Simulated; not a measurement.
Reactions of CH$_{8}$BClSi$_{2}$, SMILES `CB[SiH]([SiH3])Cl`.

Isolated molecules relaxed with PBE0-D4/def2-TZVP; ΔE leaves out vibrations. CBS: MP2 limit from def2 TZ/QZ plus the TZ coupled-cluster correction, frozen cores. This one scheme is used for every species. DFT in def2-TZVPP. def2 core potentials past Kr. For Ge, Te outer-core shells are correlated without core-valence functions, which leaves a few kJ/mol of doubt a bond. Scalar relativity is left out up to krypton. Each species was taken in one conformer, which may not be the lowest.

```tsv
reaction	PBE0-D4 (kcal/mol)	CCSD(T)/CBS(def2) (kcal/mol)
`CB[SiH]([SiH3])Cl` + `O[CH2][ZnH]` → `[SiH3]O[CH2][ZnH]` + `CB[SiH2]Cl`	-15.6	-20.4
`CB[SiH]([SiH3])Cl` + `[SH][GeH3]` → `CB[S][GeH3]` + `[SiH3][SiH2]Cl`	-23.9	-25.2
`CB[SiH]([SiH3])Cl` + `B[Te]C` → `B[SiH]([SiH3])Cl` + `CB[Te]C`	3.1	2.4
`CB[SiH]([SiH3])Cl` + `BNCC` → `BN(C)CC` + `B[SiH]([SiH3])Cl`	21.4	19.9
`CB[SiH]([SiH3])Cl` + `[AlH3]` → `C[BH][AlH2]` + `[SiH3][SiH2]Cl`	6.5	6.1
`CB[SiH]([SiH3])Cl` + `BO` → `BO[SiH]([SiH3])Cl` + `BC`	-18.5	-22.6
`CB[SiH]([SiH3])Cl` + `CNC` → `CN(C)[SiH]([SiH3])Cl` + `BC`	-14.7	-17.5
`CB[SiH]([SiH3])Cl` + `NBCF` → `CBBN` + `FC[SiH]([SiH3])Cl`	10.8	10.1
`CB[SiH]([SiH3])Cl` + `F[Si](F)(F)[AlH2]` → `CB[Si](F)(F)F` + `[AlH2][SiH]([SiH3])Cl`	-1.3	-1.2
`CB[SiH]([SiH3])Cl` + `N=C([SiH3])S` → `N=C([SiH3])S[SiH3]` + `CB[SiH2]Cl`	-7.2	-9.3
```

Largest T1 diagnostic: 0.015, for `B[Te]C`.

Wall times of runs on species here (4 to 16 atoms): PBE0-D4/def2-TZVPP single point (27 runs), 0.35 to 10 s each; PBE0-D4/def2-TZVP relaxation (27 runs), 1.1 s to 3.1 min each; CCSD(T)/def2-TZVPP single point (25 runs), 0.85 s to 15 min each; PBE0-D4/def2-TZVP vibrational analysis (21 runs), 6 s to 17 min each. They ran on 2 to 8 threads of various AMD EPYC, Arm Neoverse and Intel Xeon processors (where recorded). Some hosts were shared, and the program was a development build.
